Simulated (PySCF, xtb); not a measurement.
CH6BClSi, SMILES [SiH3]B(Cl)C.

GFN2-xTB (xtb) at its own geometry gives an orbital gap of 2.91 eV and a dipole moment of 1.46 D.

Geometry optimised at B3LYP-D3(BJ)/def2-SVP. The structure was generated by enumeration, and PubChem lists no compound with its InChIKey, so it may never have been made.

### Question
What does PySCF with PBE/def2-TZVP give? (Estimate from the structure and the level; the computed values follow.)

### Answer
gap 3.87 eV (levels -6.62 and -2.75 eV), dipole 1.32 D.
